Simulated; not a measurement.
Reactions of `[OH][GeH3]`.

Computed with an electronic-structure code on PBE0-D4/def2-TZVP structures; ΔE is electronic, products minus reactants. CCSD(T)/CBS is the MP2 limit (def2-TZVPP, def2-QZVPP) plus CCSD(T) − MP2 in def2-TZVPP, frozen cores. This one scheme is used for every species, atoms too. Functionals use def2-TZVPP. No spin–orbit coupling; open shells (•) take unrestricted orbitals. Spin–orbit coupling would lower the free atoms: a little for F, O; clearly for Ge. Bonds to Ge are less sure, by a few kJ/mol each and by 10 to 20 or more in all where they break to atoms, as the def2 sets lack core-valence functions. Scalar relativity is left out up to krypton. One conformer a species, not always the lowest.

```json
{"reaction": "`[OH][GeH3]` → `[GeH3]`• + `[OH]`•", "B2PLYP (kJ/mol)": "431", "PBE-D4 (kJ/mol)": "436"}
{"reaction": "`[OH][GeH3]` → Ge• + 4 H• + O•", "B2PLYP (kJ/mol)": "1729", "PBE-D4 (kJ/mol)": "1740"}
{"reaction": "`[OH][GeH3]` + `C[SiH](O)O[SiH2]O` → `C[SiH](O)[GeH2][OH]` + `O[SiH2]O`", "B2PLYP (kJ/mol)": "133", "PBE-D4 (kJ/mol)": "109"}
{"reaction": "`[OH][GeH3]` → H₂O + `[GeH2]`", "B2PLYP (kJ/mol)": "185", "PBE-D4 (kJ/mol)": "181"}
{"reaction": "`[OH][GeH3]` + F• → `[OH][GeH2]`• + H–F", "B2PLYP (kJ/mol)": "-215", "PBE-D4 (kJ/mol)": "-243"}
{"reaction": "`[OH][GeH3]` + `OC(O)=S` → `OC(=S)[O][GeH3]` + H₂O", "B2PLYP (kJ/mol)": "-11", "PBE-D4 (kJ/mol)": "-11"}
{"reaction": "`[OH][GeH3]` + `OC(O)F` → `OC(F)[O][GeH3]` + H₂O", "B2PLYP (kJ/mol)": "-11", "PBE-D4 (kJ/mol)": "-13"}
{"reaction": "`[OH][GeH3]` + `NCS` → `NC[S][GeH3]` + H₂O", "B2PLYP (kJ/mol)": "-29", "PBE-D4 (kJ/mol)": "-42"}
{"reaction": "`[OH][GeH3]` + `[NH2][GeH3]` → `[GeH3][NH][GeH3]` + H₂O", "B2PLYP (kJ/mol)": "18", "PBE-D4 (kJ/mol)": "15"}
{"reaction": "`[OH][GeH3]` + `[OH]`• → `[OH][GeH2]`• + H₂O", "B2PLYP (kJ/mol)": "-150", "PBE-D4 (kJ/mol)": "-171"}
```

(1) Give the CCSD(T)/CBS values in the same order. (An estimate is asked.)

Largest T1 diagnostic: 0.016, for `OC(O)=S`.

Answers

(1) The calculation gave: 447, 1766, 131, 185, -216, -18, -17, -40, 7, -150 kJ/mol.

Wall-clock times of runs on species here (2 to 14 atoms): PBE-D4/def2-TZVPP single point (18 runs), 0.2 to 5.5 s each on 2 to 4 threads, plus one NVIDIA H100 GPU for 2 of the runs; CCSD(T)/def2-QZVPP single point (6 runs), 0.75 to 29 s each on 2 to 4 threads; MP2/def2-QZVPP single point (12 runs), 4.9 to 24 s each on 2 to 4 threads, plus one NVIDIA H100 GPU for 2 of the runs; PBE0-D4/def2-TZVP vibrational analysis (14 runs), 0.8 to 96 s each on 2 to 4 threads. They ran on various AMD EPYC, Arm Neoverse and Intel Xeon processors (where recorded). Some hosts and some GPUs were shared with other jobs. The program was a development build.
